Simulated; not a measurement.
Exchange energies: the exact (Fock) value of the Kohn-Sham orbitals and density-functional approximations, in hartree. Species: Os23+ [Kr] 4d10 4f7; Hg2+ [Xe] 4f14 5d10; Og [Rn] 5f14 6d10 7s2 7p6. Calculated with a radial shooting solver on a logarithmic mesh with Libxc functionals: non-relativistic Kohn-Sham, LDA (Slater exchange, Perdew-Wang correlation), spin-polarised, spherical densities, point nucleus. Every spin shell is full or empty, so the densities are truly spherical. Functionals are evaluated on that one density, not self-consistently.

functional     Os23+      Hg2+        Og
exact       -293.149  -344.664  -645.651
LDA          -280.54   -331.60   -624.88
B88          -292.99   -344.92   -645.74
PBE          -291.71   -343.51   -643.36
RPBE         -292.22   -343.92   -643.90
PW91         -292.85   -344.85   -645.65
PW86         -291.79   -343.34   -642.17
SCAN         -293.09   -344.87   -645.10
r2SCAN       -292.42   -344.08   -643.71
Tao-Mo       -290.40   -341.82   -640.20
TASK         -287.55   -338.44   -635.31

Cost: 3 timed runs behind this took 0.28 to 0.52 s of wall time each, on one thread (processor not recorded).
